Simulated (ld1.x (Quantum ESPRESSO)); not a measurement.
## Cutoff test, Pu (Z = 94), TM

```
Element                 : Pu
Generator               : ld1.x (Quantum ESPRESSO) 7.5
Type                    : norm-conserving Troullier–Martins (Kleinman–Bylander form)
Functional              : LDA (PZ)
Relativity              : scalar-relativistic
Frozen core             : [Xe] 4f14 5d10 6s2
Valence charge          : 14
Reference configuration : 5f6 6p6 6d0 7s2 7p0
Partial waves           : 6p (bound): rc 2.55 bohr; 6d (bound, empty): rc 3.70 bohr; 5f (bound): rc 1.80 bohr; 7s (bound): rc 3.00 bohr
Local potential         : the s channel
Core correction         : none
```

The pseudo-atom Hamiltonian at the reference potential is diagonalised in spherical Bessel functions j_l(qr) that vanish at 20 bohr, with q² up to the cutoff. All-electron valence levels (Ry): 6p -1.6564, 7p -0.0755, 6d -0.1095, 5f -0.1562, 7s -0.2971.

How do the lowest levels (Ry) of each channel move with the cutoff, and are there ghosts?

```tsv
cutoff (Ry)	p #1	p #2	d #1	d #2	f #1	s #1	s #2	Σ f·Δε (mRy)
8	-1.6417	-0.0625	-0.1050	0.0571	0.0978	-0.2964	0.0038	1613.6
12	-1.6503	-0.0626	-0.1094	0.0566	0.0978	-0.2968	0.0038	1561.2
18	-1.6550	-0.0627	-0.1095	0.0566	0.0978	-0.2971	0.0037	1532.4
25	-1.6563	-0.0627	-0.1095	0.0566	0.0978	-0.2971	0.0037	1524.5
35	-1.6564	-0.0627	-0.1095	0.0566	0.0977	-0.2971	0.0037	1523.5
45	-1.6564	-0.0627	-0.1095	0.0566	0.0974	-0.2971	0.0037	1521.5
55	-1.6564	-0.0627	-0.1095	0.0566	0.0446	-0.2971	0.0037	1204.5
70	-1.6564	-0.0627	-0.1095	0.0566	-0.1214	-0.2971	0.0037	208.7
90	-1.6564	-0.0627	-0.1095	0.0566	-0.1542	-0.2971	0.0037	11.5
110	-1.6564	-0.0627	-0.1095	0.0566	-0.1560	-0.2971	0.0037	0.7
140	-1.6564	-0.0627	-0.1095	0.0566	-0.1561	-0.2971	0.0037	0.5
400	-1.6564	-0.0627	-0.1095	0.0566	-0.1562	-0.2971	0.0037	0.0
```

Result: no extra level below or beside the all-electron valence levels (p, d, f, s tested); 10 mRy is reached at 100 Ry and 1 mRy at 110 Ry.

Its largest configuration-test error is -910 meV.

The run behind this took 3.5 s (wall time) on one thread (processor not recorded).
